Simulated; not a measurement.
A set of 12 reactions (ligand exchange), with CCSD(T)/CBS values in kJ/mol:

```
                                                                        reaction      ΔE
      `O=C=C([SiH3])[SiH3]` + `[NH2][SnH3]` → `[SiH3][NH][SnH3]` + `O=C=C[SiH3]`   -21.0
                             `FC[SiH2][SiH3]` + `OBO` → `OBO[SiH2][SiH3]` + `CF`  -103.5
                      `Cl[SiH2]Cl` + `CO[SiH](O)F` → `CO[SiH](F)O[SiH2]Cl` + HCl   -22.5
      `O=C=C([SiH3])[SiH3]` + `[OH][Ge][F]` → `[F][Ge][O][SiH3]` + `O=C=C[SiH3]`   -58.3
           `O[SiH2]C(F)Cl` + `O[Si](F)(Cl)Cl` → `O[SiH2]O[Si](F)(Cl)Cl` + `FCCl`  -143.8
                                   `CC([SiH3])CO` + `NCS` → `[SiH3]NCS` + `CCCO`   -60.1
                                   `CC(=N)BO` + `N[SiH3]` → `OBN[SiH3]` + `CC=N`  -113.0
                                           `BCB(B)F` + `SBS` → `BSBS` + `BB(C)F`   -63.6
`F[SiH](F)S[SiH2]Cl` + `[CH3][AlH][OH]` → `[CH3][AlH][O][SiH](F)F` + `S[SiH2]Cl`   -86.4
                            `C[SiH2]C(F)F` + `CC[SeH]` → `CC[Se][SiH2]C` + `FCF`   -95.7
               `BN([SiH3])[SiH2]F` + `C[SiH2]O` → `C[SiH2]O[SiH2]F` + `BN[SiH3]`   -73.4
         `[SiH3][BH][GaH2]` + `[NH2][SbH2]` → `[SiH3][NH][SbH2]` + `[BH2][GaH2]`   -62.6
```

Program: an electronic-structure code. Geometries: PBE0-D4/def2-TZVP. ΔE: electronic, gas phase. CCSD(T)/CBS is the MP2 limit (def2-TZVPP, def2-QZVPP) plus CCSD(T) − MP2 in def2-TZVPP, frozen cores. This one scheme is used for every species. Functionals use def2-TZVPP. B3LYP here is the variant with VWN-RPA as its local correlation; programs differ in this. def2 core potentials past Kr. For Ga, Ge, Sb, Se, Sn outer-core shells are correlated without core-valence functions, which leaves a few kJ/mol of doubt a bond. Scalar relativity is left out up to krypton. One conformer a species, not always the lowest.

Give the mean, mean absolute and largest difference (level minus CCSD(T)/CBS, kJ/mol) for: r2SCAN-D4, B3LYP-D4, ωB97M-V, B2PLYP, r2SCAN, PBE0, B3LYP, MP2/def2-TZVPP, SCS-MP2/def2-TZVPP, CCSD(T)/def2-TZVPP, HF/def2-QZVPP, SCS-MP2/def2-QZVPP, HF/CBS(def2), CCSD/CBS(def2). (Estimate.)

Computed: 
```json
{"level": "r2SCAN-D4", "mean": "2.8", "mean absolute": "4.1", "largest": "9.5"}
{"level": "B3LYP-D4", "mean": "-0.9", "mean absolute": "2.7", "largest": "6.0"}
{"level": "ωB97M-V", "mean": "1.8", "mean absolute": "2.6", "largest": "8.3"}
{"level": "B2PLYP", "mean": "-1.8", "mean absolute": "3.3", "largest": "-6.3"}
{"level": "r2SCAN", "mean": "3.0", "mean absolute": "4.5", "largest": "10.1"}
{"level": "PBE0", "mean": "5.8", "mean absolute": "6.2", "largest": "15.3"}
{"level": "B3LYP", "mean": "-0.6", "mean absolute": "5.3", "largest": "13.4"}
{"level": "MP2/def2-TZVPP", "mean": "-1.5", "mean absolute": "3.3", "largest": "-9.0"}
{"level": "SCS-MP2/def2-TZVPP", "mean": "-3.7", "mean absolute": "3.7", "largest": "-10.3"}
{"level": "CCSD(T)/def2-TZVPP", "mean": "-0.4", "mean absolute": "1.3", "largest": "-3.7"}
{"level": "HF/def2-QZVPP", "mean": "-14.8", "mean absolute": "15.6", "largest": "-31.8"}
{"level": "SCS-MP2/def2-QZVPP", "mean": "-3.8", "mean absolute": "3.8", "largest": "-11.3"}
{"level": "HF/CBS(def2)", "mean": "-15.0", "mean absolute": "15.8", "largest": "-32.1"}
{"level": "CCSD/CBS(def2)", "mean": "-2.1", "mean absolute": "2.5", "largest": "-5.3"}
```

The largest T1 diagnostic in the set is 0.016, for `O=C=C[SiH3]` (customary mark 0.02).

CCSD(T)/CBS is a level of theory with its own doubt, and the functionals carry their triple-zeta basis error, so these figures describe this set and don't rank the functionals.

Wall-clock times of runs on species here (2 to 15 atoms): PBE0-D4/def2-TZVPP single point (46 runs), 0.2 to 8.5 s each on 2 to 4 threads, plus one NVIDIA H100 GPU for 3 of the runs; r2SCAN-D4/def2-TZVPP single point (46 runs), 0.6 to 9.5 s each on 2 to 4 threads, plus one NVIDIA H100 GPU for 3 of the runs; wB97M-V/def2-TZVPP single point (46 runs), 0.8 to 22 s each on 2 to 4 threads, plus one NVIDIA H100 GPU for 3 of the runs; MP2/def2-QZVPP single point (39 runs), 3.6 to 42 s each on 2 to 4 threads, plus one NVIDIA H100 GPU for 3 of the runs; PBE0-D4/def2-TZVP relaxation (45 runs), 0.65 s to 4 min each on 2 to 4 threads, plus one NVIDIA H100 GPU for 3 of the runs; PBE0-D4/def2-TZVP vibrational analysis (33 runs), 1.5 s to 4.7 min each on 2 to 4 threads. They ran on various AMD EPYC, Arm Neoverse and Intel Xeon processors (where recorded). Some hosts and some GPUs were shared with other jobs. The program was a development build.
